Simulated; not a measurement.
U LXXVIII, configuration [Ne] 3s2 3p3. Calculated with a radial shooting solver on a logarithmic mesh with Libxc functionals: scalar-relativistic Kohn-Sham, LDA (Slater exchange, VWN5 correlation), spin-polarised, spherical densities, finite nucleus; open shells are filled with parallel spins first (spin-orbit coupling, left out, can overturn this in heavy ions); Fermi nuclear charge, rms radius 5.8571 fm.

Unscreened Slater integrals over Kohn-Sham orbitals (cm^-1). They are taken over the spin-up orbitals.

| integral | value |
|---|---|
| F0(3p,3p) | 1413900 |
| F2(3p,3p) | 701980 |
| F0(3p,3s) | 1416400 |
| G1(3p,3s) | 919480 |
| F0(3p,2p) | 1872600 |
| F2(3p,2p) | 489130 |
| G0(3p,2p) | 198840 |
| G2(3p,2p) | 220360 |
| F0(3p,2s) | 1836000 |
| G1(3p,2s) | 158330 |
| F0(3s,3s) | 1422500 |
| F0(3s,2p) | 1854400 |
| G1(3s,2p) | 199730 |
| F0(3s,2s) | 1833000 |
| G0(3s,2s) | 162910 |
| F0(2p,2p) | 3794200 |
| F2(2p,2p) | 1783200 |
| F0(2p,2s) | 3609700 |
| G1(2p,2s) | 2100600 |
| F0(2s,2s) | 3501800 |

Derived for the open shells (J is the average intra-shell exchange parameter used in DFT+U). 3p: J = F2/5 = 140400 cm^-1.

Cost: the calculation behind this took 0.11 s of wall time on one thread (processor not recorded).
